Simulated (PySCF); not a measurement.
C$_{2}$H$_{6}$AlCl, charge +1, doublet, geometry from GFN2-xTB (such geometries of metal compounds can be far from the true shape) (a state made from the parent by changing its charge; the spin is typed, not shown lowest).

PySCF was given this input:
```python
from pyscf import gto, scf, dft

mol = gto.Mole()
mol.atom = '''
    Al    0.09124442   -0.10477932    0.09617844
    C     1.98331543   -0.84704723   -0.12551941
    H     1.97551083   -1.92533151    0.03999268
    H     2.63142673   -0.35276670    0.60048219
    H     2.27866079   -0.59874880   -1.14767108
    C    -0.33672130   -1.04379740    1.86115287
    H    -0.49163600   -2.10443373    1.65501740
    H    -1.25439124   -0.57745761    2.22732785
    H     0.49032118   -0.90627412    2.55917883
    Cl   -0.98209615    1.12777714   -1.03520284
'''
mol.basis = 'def2-sv(p)'
mol.charge = 1
mol.spin = 1
mol.verbose = 4
mol.build()

mf = dft.UKS(mol)
mf.xc = 'pbe0'
mf = mf.density_fit(auxbasis='def2-universal-jkfit')
mf.kernel()
mf.analyze()
```

### Question
What is the computed nuclear repulsion energy (DF-PBE0/def2-SV(P) run with PySCF)?

### Answer
189.9998 Eh

### Question
Give the number of basis functions at the level DF-PBE0/def2-SV(P).

### Answer
76

### Question
What <S^2> does DF-PBE0/def2-SV(P) give?

### Answer
0.761

These values belong to the state on which the SCF converged, which isn't shown to be the lowest.

### Question
Roughly what does it cost on one core?

### Answer
around 11 core-seconds (rough).
